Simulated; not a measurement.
The numbers below are computed, except where a source is named.
Problem. Level of theory: Dirac Kohn-Sham, PBEsol, spin-unpolarised, spherical densities, finite nucleus; open shells fill j = l - 1/2 first; Fermi nuclear charge, rms radius of each element as measured or else 0.836 A^(1/3) + 0.57 fm (a radial shooting solver on a logarithmic mesh with Libxc functionals). Each species is in its NIST ground configuration. Rank Fr3+, Cs3+, Rb3+, K3+ by radius at which the density is 0.001 e/bohr^3 (bohr), largest first.

Solution. Fr3+ 3.73, Cs3+ 3.59, Rb3+ 3.20, K3+ 2.89.

Cost: 8 timed runs behind this took 0.04 to 0.15 s of wall time each (median 0.08 s), on one thread (processor not recorded).
